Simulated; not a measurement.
Computed with an electronic-structure code on PBE0-D4/def2-TZVP structures; ΔE is electronic, products minus reactants. CCSD(T)/CBS adds triple-zeta CCSD(T) − MP2 to the extrapolated MP2 energy (def2 sets, frozen cores). Functionals use def2-TZVPP. B3LYP here is the variant with VWN-RPA as its local correlation; programs differ in this. Each species was taken in one conformer, which may not be the lowest.

Consider the redistribution: `C=C[SiH](O)F` + `BOB[SiH3]` → `BO[SiH](F)C=C` + `OB[SiH3]`.

`C=C[SiH](O)F`:

Cartesian coordinates in Å:
```
C 1.417 0.674 -0.456
C 0.210 0.312 -0.884
Si -1.126 -0.253 0.264
O -0.530 -0.689 1.720
F -1.853 -1.490 -0.444
H 1.678 0.652 0.599
H 2.195 1.015 -1.132
H 0.003 0.365 -1.952
H -2.161 0.762 0.540
H 0.166 -1.347 1.745
```

`BOB[SiH3]`:

Cartesian coordinates in Å:
```
B -1.784 -0.459 1.437
O -0.536 -0.153 0.969
B -0.207 -0.037 -0.355
Si 1.690 0.420 -0.906
H -2.679 -0.641 0.661
H -1.922 -0.529 2.622
H -1.074 -0.215 -1.171
H 2.216 -0.660 -1.788
H 2.622 0.598 0.240
H 1.674 1.676 -1.710
```

`BO[SiH](F)C=C`:

Z-matrix (Å, degrees):
```
Si
O 1 1.645
C 1 1.837 2 109.9
F 1 1.592 2 105.7 3 119.2
H 1 1.480 2 110.8 3 -123.6
B 2 1.349 1 133.1 3 129.4
C 3 1.331 1 120.6 2 -124.9
H 3 1.088 1 120.5 2 54.7
H 6 1.203 2 120.0 1 -0.8
H 6 1.198 2 118.1 1 179.5
H 7 1.087 3 121.7 1 -0.3
H 7 1.086 3 122.4 1 179.7
```

`OB[SiH3]`:

Z-matrix (Å, degrees):
```
Si
B 1 2.027
H 1 1.492 2 109.6
H 1 1.488 2 113.7 3 -121.5
H 1 1.492 2 109.6 3 117.0
O 2 1.350 1 119.4 3 121.3
H 2 1.206 1 121.4 3 -58.6
H 6 0.962 2 113.7 1 -180.0
```

Problem. Is it downhill or uphill in electronic energy at CCSD(T)/CBS, and by how much? (Best estimate.)

Solution. The calculation gave: Downhill: ΔE = -28.2 kJ/mol.

Problem. What do these levels give: PBE-D4, PBE0-D4, ωB97X-V, PBE, B3LYP, MP2/def2-TZVPP, CCSD/def2-TZVPP, CCSD(T)/def2-TZVPP, HF/def2-QZVPP, MP2/def2-QZVPP, SCS-MP2/def2-QZVPP, CCSD/CBS(def2)? (Estimate.)

Solution. Computed: PBE-D4 -33.7, PBE0-D4 -30.7, ωB97X-V -29.3, PBE -33.5, B3LYP -30.4, MP2/def2-TZVPP -28.6, CCSD/def2-TZVPP -28.4, CCSD(T)/def2-TZVPP -29.4, HF/def2-QZVPP -23.6, MP2/def2-QZVPP -28.0, SCS-MP2/def2-QZVPP -27.7, CCSD/CBS(def2) -27.2 kJ/mol.

Largest T1 diagnostic among the species: 0.014.

From PBE to PBE0 (25 % exact exchange), in def2-TZVPP and without D4, ΔE moves by +3.0 kJ/mol. In def2-TZVPP, CCSD(T) changes the Hartree–Fock value by −6.2 kJ/mol (the triples alone add −1.0 kJ/mol) and MP2 changes it by −5.4 kJ/mol.

Wall times of runs on species here (8 to 12 atoms): PBE-D4/def2-TZVPP single point (4 runs), 1.8 to 2.9 s each; PBE0-D4/def2-TZVPP single point (4 runs), 1.9 to 3.3 s each; wB97X-V/def2-TZVPP single point (4 runs), 6.5 to 9.5 s each; PBE0-D4/def2-TZVP relaxation (4 runs), 19 to 62 s each; CCSD(T)/def2-TZVPP single point (4 runs), 23 s to 4.6 min each; PBE0-D4/def2-TZVP vibrational analysis (3 runs), 57 s to 2.1 min each. They ran on 2 to 4 threads of Arm Neoverse V1 or Intel Xeon at 2.8 GHz. The hosts were shared with other jobs. The program was a development build.
